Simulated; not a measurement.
`C[O][In]([Cl])[Br]` + H₂O → `[OH][In]([Cl])[Br]` + CH₃OH at 298.15 K and 1 bar (formal hydrolysis of the In–O bond).

Computed with an electronic-structure code on PBE0-D4/def2-TZVP structures; ΔE is electronic, products minus reactants. CCSD(T)/CBS adds triple-zeta CCSD(T) − MP2 to the extrapolated MP2 energy (def2 sets, frozen cores). This one scheme is used for every species. def2 core potentials past Kr. For Br, In outer-core shells are correlated without core-valence functions, which leaves a few kJ/mol of doubt a bond. Scalar relativity is left out up to krypton. One conformer a species, not always the lowest.

```tsv
species	CCSD(T)/CBS energy (Eh)	H − E (kJ/mol)	S (J/(mol·K))
`C[O][In]([Cl])[Br]`	-3338.04885	137.4	415.4
H₂O	-76.37941	66.4	188.7
`[OH][In]([Cl])[Br]`	-3298.81138	58.9	363.4
CH₃OH	-115.61712	146.3	238.2
```

H − E and S are ideal-gas, rigid-rotor, harmonic terms from PBE0-D4/def2-TZVP, for one conformer and one mirror image of each species. 1 Eh = 2625.50 kJ/mol, R = 8.31446 J/(mol·K).

**Question.** By hand: ΔE, ΔH, ΔS and ΔG.

**Answer.** ΔE = (-3298.81138) + (-115.61712) − (-3338.04885) − (-76.37941) = -0.00024 Eh = -0.6 kJ/mol. Δ(H − E) = 58.9 + 146.3 − 137.4 − 66.4 = 1.4, so ΔH = 0.8 kJ/mol. ΔS = 363.4 + 238.2 − 415.4 − 188.7 = -2.5 J/(mol·K). ΔG = 0.8 − 298.15 × (-2.5)/1000 = 1.5 kJ/mol.

**Question.** By hand: the equilibrium constant, and the temperature at which ΔG would vanish if ΔH and ΔS stayed fixed.

**Answer.** log₁₀ K = −ΔG/(RT ln 10) = -0.3. ΔH and −TΔS have one sign here, so there is no such temperature.

TΔS isn't small against ΔH here. The sign of ΔG lies within the doubt. A doubt of 5 kJ/mol in ΔE shifts log₁₀ K by 0.9 here. Other conformers and mirror images would add mixing entropy, several J/(mol·K) or more a flexible species. Modes under 60 cm⁻¹, often nearly free rotors, make the harmonic entropy too high. These are equilibria of isolated gas molecules and say nothing of rates. Largest T1 diagnostic: 0.014 (customary marks: 0.02 for closed shells, 0.045 for open ones).

ΔS is within the doubt of such terms, so its sign, and with it that verdict, could turn.

Wall times of runs on species here (3 to 8 atoms): PBE0-D4/def2-TZVP relaxation (4 runs), 0.8 to 32 s each on 2 to 4 threads, plus one NVIDIA H100 GPU for one of the runs; PBE0-D4/def2-TZVP vibrational analysis (4 runs), 0.8 s to 2.2 min each on 2 to 4 threads, plus one NVIDIA H100 GPU for one of the runs. The processor was AMD EPYC 7R13 (where recorded). Some hosts and some GPUs were shared, so the times are rough. The program was a development build.
